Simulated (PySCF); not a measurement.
Mapped SMILES: `[F:1][C:2]([Cl:3])([Cl:4])[C@@H:5]1[CH2:6][O:7]1`; H(Xn) means a hydrogen on atom n. Ha(C6) is cis to C2 on the ring; Hb(C6) is trans to C2 on the ring.

Geometry: PBE0-D3(BJ)/def2-SVP; GIAO absolute shieldings from PySCF, gas phase, non-relativistic, averaged over equivalent atoms.

At PBE0/STO-3G (46 basis functions, 3.4 s wall time on 1 thread of an Arm Neoverse V2, shared host):
```json
{"atoms": "F1", "σ (ppm)": "337.9"}
{"atoms": "C2", "σ (ppm)": "127.4"}
{"atoms": "C5", "σ (ppm)": "194.2"}
{"atoms": "C6", "σ (ppm)": "197.9"}
{"atoms": "Cl4", "σ (ppm)": "881.2"}
{"atoms": "Cl3", "σ (ppm)": "905.8"}
{"atoms": "O7", "σ (ppm)": "325.9"}
{"atoms": "H(C5)", "σ (ppm)": "30.62"}
{"atoms": "Ha(C6)", "σ (ppm)": "30.80"}
{"atoms": "Hb(C6)", "σ (ppm)": "30.86"}
```

What do these become at HF/pcSseg-1?

## Answers


```csv
atoms,σ at HF/pcSseg-1,change
F1,295.2,-42.7
C2,77.0,-50.4
C5,142.3,-51.9
C6,154.7,-43.2
Cl4,640.7,-240.5
Cl3,684.5,-221.3
O7,332.3,+6.4
H(C5),28.60,-2.02
Ha(C6),29.08,-1.72
Hb(C6),29.11,-1.75
```

The largest change is at Cl4 (chlorine bonded to C). Cost: 148 basis functions, 6.6 s wall time on 1 thread of an Arm Neoverse V2, shared host. The order of the carbon signals is the same at both levels.

Carbons that carry Cl, above all several Cl atoms, come out too deshielded, partly because spin–orbit coupling is missing.
